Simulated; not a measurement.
Lv I, 116 electrons, occupied as [Rn] 5f14 6d10 7s2 7p4 (a chosen configuration; the ground configuration is not known). All-electron calculation, scalar-relativistic Kohn-Sham, HCTH/407, spin-unpolarised, spherical densities, point nucleus. Program: a radial shooting solver on a logarithmic mesh with Libxc functionals.

Normalised radial functions P(r) = r R(r), r in bohr:

```
   r/bohr * 7p (the largest magnitude, 0.597, reaches the edge; | marks zero)
0.0009642                             *
 0.001558                             *
 0.002518                             *
  0.00407                             |*
 0.006524                             |*
  0.01054                             |  *
  0.01704                             |  *
  0.02754                             |  *
   0.0445                             *
  0.07192                        *    |
   0.1162                            *|
   0.1878                             |      *
   0.3035                         *   |
   0.4906                        *    |
   0.7928                             |            *
    1.271                            *|
    2.054  *                          |
    3.319    *                        |
    5.364                   *         |
    8.669                           * |
```

7p: eigenvalue -5.256 eV, 5 radial nodes at r = 0.0430, 0.122, 0.269, 0.558, 1.25 bohr, <r> = 3.05 bohr, 90 % of the charge inside 4.60 bohr.

Time and hardware: the run behind this needed 0.24 s (wall time) on one thread (processor not recorded).
